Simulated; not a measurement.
A nudged elastic band was laid between two geometries of CH4O + CH6OSi (15 atoms, charge 0, multiplicity 1).

These are results of RKS PBE-D4/6-31G* in the program, not measurements.

```
movable images  : 5
climbing image  : yes
spring          : 5.0 eV/Å²
optimiser       : quadratic models (default)
start path      : through a guess of the saddle point
force threshold : 0.05 eV/Å
iteration limit : 60
end points      : relaxed
```

Initial state:

```xyz
15
Properties=species:S:1:pos:R:3
Si -1.271 1.345 0.141
H 0.053 1.970 0.475
O -1.085 -0.173 -0.588
C -0.439 -0.235 -1.864
H -1.979 2.254 -0.829
H -2.102 1.134 1.360
H -0.258 -1.058 0.893
O 0.247 -0.986 1.737
C 1.619 -0.886 1.380
H -0.523 -1.269 -2.236
H -0.922 0.441 -2.595
H 0.634 0.030 -1.790
H 1.836 -0.009 0.731
H 1.999 -1.797 0.869
H 2.190 -0.760 2.315
```

Final state:

```xyz
15
Properties=species:S:1:pos:R:3
Si -1.287 0.260 0.557
H 2.528 1.452 -0.891
O -1.338 -0.689 -0.815
C -0.746 -0.237 -2.035
H -1.736 1.656 0.253
H -2.162 -0.471 1.528
H 1.979 1.318 -0.393
O 0.239 0.472 1.206
C 0.929 -0.631 1.801
H -1.145 -0.855 -2.855
H -0.987 0.823 -2.244
H 0.354 -0.347 -2.010
H 0.263 -1.227 2.456
H 1.752 -0.226 2.412
H 1.356 -1.299 1.030
```

Problem. Which bonds break or form, and what moves?

Solution. Bonds broken: Si1–H2, H7–O8. Bonds formed: Si1–O8, H2–H7. CH4O + CH6OSi becomes C2H8O2Si + H2.

Problem. What energy profile does the band end with?

Solution. It converged. The highest image is number 4 of 0 to 6, 1.28 eV above the first end and 2.04 eV above the last; the last end lies 0.76 eV below the first. Neighbouring images differ by up to 1.9 eV, so the band resolves the path poorly. A vibrational analysis at the climbing image gives one clearly imaginary mode, 1140i cm⁻¹: a first-order saddle point. The orbitals stay closed-shell, which can raise the energy where a bond breaks towards radicals; this wasn't checked here.

```json
{"image": "0", "path coordinate (Å)": "0.00", "energy (eV)": "0.00", "Si1–H2 (Å)": "1.50", "H7–O8 (Å)": "0.99", "Si1–O8 (Å)": "3.21"}
{"image": "1", "path coordinate (Å)": "2.64", "energy (eV)": "0.06", "Si1–H2 (Å)": "1.50", "H7–O8 (Å)": "0.99", "Si1–O8 (Å)": "3.68"}
{"image": "2", "path coordinate (Å)": "5.28", "energy (eV)": "0.13", "Si1–H2 (Å)": "1.50", "H7–O8 (Å)": "0.98", "Si1–O8 (Å)": "2.59"}
{"image": "3", "path coordinate (Å)": "7.91", "energy (eV)": "0.24", "Si1–H2 (Å)": "1.51", "H7–O8 (Å)": "0.98", "Si1–O8 (Å)": "3.42"}
{"image": "4", "path coordinate (Å)": "10.55", "energy (eV)": "1.28", "Si1–H2 (Å)": "1.81", "H7–O8 (Å)": "1.16", "Si1–O8 (Å)": "1.90"}
{"image": "5", "path coordinate (Å)": "12.94", "energy (eV)": "-0.63", "Si1–H2 (Å)": "3.60", "H7–O8 (Å)": "2.25", "Si1–O8 (Å)": "1.67"}
{"image": "6", "path coordinate (Å)": "15.32", "energy (eV)": "-0.76", "Si1–H2 (Å)": "4.25", "H7–O8 (Å)": "2.51", "Si1–O8 (Å)": "1.67"}
```

Problem. What is the geometry of the highest image?

Solution. 
```xyz
15
Properties=species:S:1:pos:R:3
Si -0.592 0.223 0.154
H 0.896 0.406 -0.860
O -1.468 -0.244 -1.199
C -1.126 0.105 -2.536
H -0.523 1.689 0.492
H -1.508 -0.388 1.181
H 1.362 -0.074 0.055
O 0.903 -0.627 0.960
C 1.241 -0.444 2.349
H -1.606 -0.625 -3.210
H -1.496 1.117 -2.788
H -0.031 0.084 -2.702
H 0.325 -0.608 2.940
H 1.622 0.575 2.535
H 2.001 -1.189 2.630
```

Time of the run: 4.6 min on 2 threads of Arm Neoverse V2 (shared host), peak memory 0.15 GiB.
